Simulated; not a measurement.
The gradient vanishes at this geometry of C2H2F2Si (drawn as FC1=C[Si@@H]1F) (point group Cs).

```xyz
7

F     -1.5642    -1.7782     0.0000
C     -0.7300    -0.7512     0.0000
C      0.6282    -0.7664     0.0000
Si     0.0178     0.9110     0.0000
F      1.2607     1.9361     0.0000
H      1.3957    -1.5364     0.0000
H     -1.0082     1.9850     0.0000
```
Charge 0, spin multiplicity 1.

Task: Minimum or saddle, according to PBE0/def2-TZVP, restricted as run?

Result: First-order saddle, 303i cm⁻¹. Harmonic wavenumbers (cm⁻¹): 303i, 261, 284, 344, 581, 604 (the lowest ones). The lowest imaginary mode moves mainly H7, H6. Stepping along it and relaxing lowers the energy by 121.6 kJ/mol: the bonds are kept (that point against this one: sorted bond angles differing by up to 31°; C–C–Si–F torsions 104/106° against 0/180°), and the point group is then C1 (minimum).
